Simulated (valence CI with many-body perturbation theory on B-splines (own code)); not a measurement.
Forbidden lines of Rn44+

Method: configuration interaction combined with many-body perturbation theory (CI+MBPT): six valence electrons over a frozen Dirac-Fock core [Kr], a basis of 7 s, 7 p, 8 d, 6 f, 4 g, 1 h functions for each j, with the one-electron correlation potential Σ1, the two-electron term Σ2, the three-electron term Σ3, Breit, model QED; selected CI, second order for the rest, scaled by the run's own slope (own B-spline code, finite nucleus).

No measured spectrum was set against this ion. As an estimate, large intervals hold to a few tenths of a per cent, small ones and those within an open d or f shell to about a per cent. Among the levels kept, up to 700 cm⁻¹ of a level comes from second order outside the variational space, and about a tenth of that is noise between levels of different J, which matters for small intervals. The list stops below the first excitations out of the core. Only levels of the ground parity were solved; by the run's estimate the other parity begins above the list, which can be wrong where configurations are misplaced.

Lines 1 to 50 of 109 in falling wavelength, among levels below 163.96 eV, chosen from the decays that carry over 1 % of a level's rate. Wavelengths and rates use the calculated energies. Electric multipoles are in the length gauge with retardation, E1 and E2 with the static RPA response of the core. M1 uses the relativistic operator with retardation. Weak lines are less certain than strong ones. Lines between different terms over intervals too small for the method are left out, as are lines whose strength nearly cancels. The highest levels of a list are the least certain.

Levels are named by their leading jj configuration (3d3/2^4 stands for four electrons in 3d with j = 3/2), which in mixed levels can hold well under half, so a name can repeat and another be missing. Letters in brackets count levels of one name in rising energy.

```
λ vac (Å)                      Upper                      Lower  Type   A (s⁻¹)  Branch %
     3551      (4d3/2^4 4d5/2^2) J=2      (4d3/2^4 4d5/2^2) J=4    E2  6.02e-03     100.0
     1879  (4d3/2^3 4d5/2^3) J=4 [b]  (4d3/2^3 4d5/2^3) J=3 [b]    M1  2.99e+02       2.2
     1848  (4d3/2^3 4d5/2^3) J=2 [b]  (4d3/2^3 4d5/2^3) J=3 [b]    M1  9.02e+02       1.4
     1413      (4d3/2^4 4d5/2^2) J=0      (4d3/2^4 4d5/2^2) J=2    E2  2.24e+00     100.0
     1257      (4d3/2^3 4d5/2^3) J=0  (4d3/2^3 4d5/2^3) J=1 [a]    M1  6.09e+03      72.4
     1195  (4d3/2^3 4d5/2^3) J=4 [b]      (4d3/2^3 4d5/2^3) J=5    M1  6.72e+02       4.9
     1007  (4d3/2^3 4d5/2^3) J=1 [b]  (4d3/2^3 4d5/2^3) J=1 [a]    M1  3.21e+03       1.2
    862.0  (4d3/2^3 4d5/2^3) J=4 [b]  (4d3/2^3 4d5/2^3) J=4 [a]    M1  1.92e+03      14.1
    816.7  (4d3/2^3 4d5/2^3) J=2 [b]  (4d3/2^3 4d5/2^3) J=3 [a]    M1  4.64e+03       7.4
    488.1  (4d3/2^2 4d5/2^4) J=0 [a]  (4d3/2^3 4d5/2^3) J=1 [b]    M1  3.58e+04       2.4
    485.5  (4d3/2^2 4d5/2^4) J=0 [b]      (4d3/2^2 4d5/2^4) J=1    M1  2.14e+04       2.9
    481.5  (4d3/2^3 4d5/2^3) J=1 [a]      (4d3/2^4 4d5/2^2) J=0    M1  7.87e+04      11.2
    464.0  (4d3/2^2 4d5/2^4) J=4 [a]  (4d3/2^3 4d5/2^3) J=4 [b]    M1  1.33e+04       1.3
    456.4  (4d3/2^2 4d5/2^4) J=3 [a]  (4d3/2^3 4d5/2^3) J=3 [c]    M1  1.21e+04       1.2
    447.5  (4d3/2^2 4d5/2^4) J=3 [a]  (4d3/2^3 4d5/2^3) J=2 [b]    M1  2.74e+04       2.8
    428.9      (4d3/2^2 4d5/2^4) J=5  (4d3/2^3 4d5/2^3) J=4 [b]    M1  7.56e+04      12.4
    411.3  (4d3/2^2 4d5/2^4) J=2 [a]  (4d3/2^3 4d5/2^3) J=3 [b]    M1  1.40e+04       1.1
    392.3  (4d3/2^2 4d5/2^4) J=3 [b]  (4d3/2^3 4d5/2^3) J=2 [b]    M1  2.36e+04       3.5
    390.9  (4d3/2^2 4d5/2^4) J=3 [b]  (4d3/2^3 4d5/2^3) J=4 [b]    M1  1.32e+05      19.3
    385.5      (4d3/2^2 4d5/2^4) J=1  (4d3/2^3 4d5/2^3) J=2 [b]    M1  1.16e+05      13.9
    384.5  (4d3/2^3 4d5/2^3) J=3 [a]      (4d3/2^4 4d5/2^2) J=2    M1  1.59e+05      25.8
    378.6      (4d3/2^2 4d5/2^4) J=1  (4d3/2^3 4d5/2^3) J=1 [b]    M1  1.28e+05      15.3
    373.5        (4d3/2 4d5/2^5) J=3  (4d3/2^2 4d5/2^4) J=4 [c]    M1  1.37e+05      10.3
    372.8  (4d3/2^2 4d5/2^4) J=4 [b]  (4d3/2^3 4d5/2^3) J=3 [c]    M1  2.42e+04       4.6
    372.1  (4d3/2^2 4d5/2^4) J=4 [a]  (4d3/2^3 4d5/2^3) J=3 [b]    M1  3.76e+04       3.5
    365.6  (4d3/2^2 4d5/2^4) J=4 [b]  (4d3/2^3 4d5/2^3) J=4 [b]    M1  6.42e+03       1.2
    363.4  (4d3/2^2 4d5/2^4) J=2 [b]  (4d3/2^3 4d5/2^3) J=2 [b]    M1  1.98e+04       3.4
    360.5        (4d3/2 4d5/2^5) J=2  (4d3/2^2 4d5/2^4) J=2 [c]    M1  8.54e+04       6.0
    360.2  (4d3/2^2 4d5/2^4) J=3 [a]  (4d3/2^3 4d5/2^3) J=3 [b]    M1  4.89e+04       4.9
    359.1  (4d3/2^3 4d5/2^3) J=1 [a]      (4d3/2^4 4d5/2^2) J=2    M1  6.21e+05      88.8
    357.3  (4d3/2^2 4d5/2^4) J=2 [b]  (4d3/2^3 4d5/2^3) J=1 [b]    M1  9.69e+03       1.6
    352.2      (4d3/2^2 4d5/2^4) J=1      (4d3/2^3 4d5/2^3) J=0    M1  1.61e+05      19.3
    351.9  (4d3/2^2 4d5/2^4) J=3 [a]  (4d3/2^3 4d5/2^3) J=2 [a]    M1  1.34e+05      13.5
    350.4        (4d3/2 4d5/2^5) J=3  (4d3/2^2 4d5/2^4) J=2 [c]    M1  2.24e+05      16.8
    347.0  (4d3/2^3 4d5/2^3) J=3 [a]      (4d3/2^4 4d5/2^2) J=4    M1  4.56e+05      74.2
    341.2  (4d3/2^2 4d5/2^4) J=2 [a]  (4d3/2^3 4d5/2^3) J=1 [a]    M1  3.03e+05      22.9
    340.4  (4d3/2^3 4d5/2^3) J=4 [a]      (4d3/2^4 4d5/2^2) J=4    M1  5.55e+05     100.0
    334.2  (4d3/2^2 4d5/2^4) J=4 [a]      (4d3/2^3 4d5/2^3) J=5    M1  1.50e+05      14.2
    328.7  (4d3/2^2 4d5/2^4) J=0 [a]  (4d3/2^3 4d5/2^3) J=1 [a]    M1  1.44e+06      97.6
    325.7  (4d3/2^3 4d5/2^3) J=1 [b]      (4d3/2^4 4d5/2^2) J=0    M1  2.46e+05      90.0
    323.6  (4d3/2^2 4d5/2^4) J=3 [b]  (4d3/2^3 4d5/2^3) J=3 [b]    M1  2.75e+05      40.4
    321.1  (4d3/2^2 4d5/2^4) J=2 [a]  (4d3/2^3 4d5/2^3) J=3 [a]    M1  9.89e+05      74.8
    318.3      (4d3/2^2 4d5/2^4) J=5      (4d3/2^3 4d5/2^3) J=6    M1  3.29e+05      54.1
    317.3  (4d3/2^2 4d5/2^4) J=2 [c]  (4d3/2^3 4d5/2^3) J=3 [c]    M1  2.83e+05      30.4
    316.8  (4d3/2^2 4d5/2^4) J=3 [b]  (4d3/2^3 4d5/2^3) J=2 [a]    M1  1.81e+05      26.6
    315.6      (4d3/2^2 4d5/2^4) J=5      (4d3/2^3 4d5/2^3) J=5    M1  1.69e+05      27.7
    313.0  (4d3/2^2 4d5/2^4) J=2 [c]  (4d3/2^3 4d5/2^3) J=2 [b]    M1  3.25e+05      35.0
    312.4      (4d3/2^2 4d5/2^4) J=1  (4d3/2^3 4d5/2^3) J=2 [a]    M1  1.15e+05      13.8
    310.8        (4d3/2 4d5/2^5) J=2  (4d3/2^2 4d5/2^4) J=2 [b]    M1  2.21e+05      15.6
    310.8  (4d3/2^3 4d5/2^3) J=2 [a]      (4d3/2^4 4d5/2^2) J=2    M1  3.69e+05      99.8
```

Timing: the calculation behind this needed 17 min of wall time on one thread of Intel Xeon at 2.3 GHz. The host was shared, so the time is rough.
